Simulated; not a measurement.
Values are calculated unless marked as measured or tabulated.
All-electron atom: the gadolinium ion Gd3+ in [Xe] 4f5 6p2 (not the ground configuration).

Code: a radial shooting solver on a logarithmic mesh with Libxc functionals. Model: scalar-relativistic Kohn-Sham, BLYP, spin-polarised, spherical densities, finite nucleus; open shells are filled with parallel spins first (spin-orbit coupling, left out, can overturn this in heavy ions); Fermi nuclear charge, rms radius 5.1569 fm.

Energy parts (eV):
part                      energy
total                 -306618.97
kinetic                329227.25
electron-nucleus      -744896.71
Hartree                115787.20
exchange-correlation    -6736.71

Orbitals (lengths in bohr, moments of r in powers of bohr; <r^-3> diverges for s and p1/2; r(max) is where P^2 peaks; r(90%) holds 90 % of the orbital's charge):
| orbital | occ. | eigenvalue (eV) | <r^-3> | <r^2> | r(90%) | r(max) |
|---|---|---|---|---|---|---|
| 1s up | 1 | -50151.18 | - | 0.0006549 | 0.0396 | 0.01392 |
| 1s down | 1 | -50151.15 | - | 0.0006549 | 0.0396 | 0.01392 |
| 2s up | 1 | -8324.440 | - | 0.01028 | 0.144 | 0.07901 |
| 2s down | 1 | -8324.373 | - | 0.01028 | 0.144 | 0.07901 |
| 2p up | 3 | -7414.437 | 11420 | 0.008283 | 0.134 | 0.06394 |
| 2p down | 3 | -7414.373 | 11420 | 0.008282 | 0.134 | 0.06394 |
| 3s up | 1 | -1888.524 | - | 0.06832 | 0.359 | 0.2243 |
| 3s down | 1 | -1886.319 | - | 0.06822 | 0.358 | 0.2243 |
| 3p up | 3 | -1606.583 | 2394 | 0.06850 | 0.364 | 0.2201 |
| 3p down | 3 | -1604.386 | 2398 | 0.06838 | 0.363 | 0.2200 |
| 3d up | 5 | -1233.734 | 322.7 | 0.05758 | 0.345 | 0.1801 |
| 3d down | 5 | -1232.036 | 323.4 | 0.05743 | 0.344 | 0.1800 |
| 4s up | 1 | -423.4563 | - | 0.3420 | 0.790 | 0.5147 |
| 4s down | 1 | -418.4032 | - | 0.3422 | 0.790 | 0.5146 |
| 4p up | 3 | -330.0025 | 543.2 | 0.3844 | 0.844 | 0.5367 |
| 4p down | 3 | -325.0268 | 541.8 | 0.3850 | 0.845 | 0.5366 |
| 4d up | 5 | -200.5915 | 62.03 | 0.4559 | 0.940 | 0.5560 |
| 4d down | 5 | -195.7306 | 61.74 | 0.4580 | 0.942 | 0.5559 |
| 5s up | 1 | -91.7003 | - | 1.780 | 1.80 | 1.158 |
| 5s down | 1 | -89.3880 | - | 1.817 | 1.82 | 1.168 |
| 5p up | 3 | -66.5198 | 92.29 | 2.288 | 2.05 | 1.286 |
| 5p down | 3 | -64.7572 | 88.47 | 2.339 | 2.08 | 1.300 |
| 4f up | 5 | -59.0670 | 9.421 | 0.7127 | 1.25 | 0.5502 |
| 4f down | 0 | -54.5709 | 9.224 | 0.7461 | 1.28 | 0.5522 |
| 6p up | 2 | -22.5167 | 17.74 | 11.84 | 4.58 | 3.077 |

The highest occupied level is 6p up at -22.517 eV. The configuration is held as typed, so some empty levels lie below it. Spin moment in Bohr magnetons: 7. The spin density at the nucleus is 0.96 e/bohr^3 (1s -0.24, 2s -0.79, 3s -13.24, 4s 3.04, 5s 12.17). The electron density at the nucleus is 6.586e+05 e/bohr^3 (large components only). Summed over all electrons, <r^2> = 53.48 bohr^2, which gives a Langevin (diamagnetic) susceptibility term of -42.4 x 10^-6 cm^3/mol. The density falls to 0.001 e/bohr^3 at r = 4.64 bohr.

Time and hardware: the calculation behind this needed 0.29 s of wall time on one thread (processor not recorded).
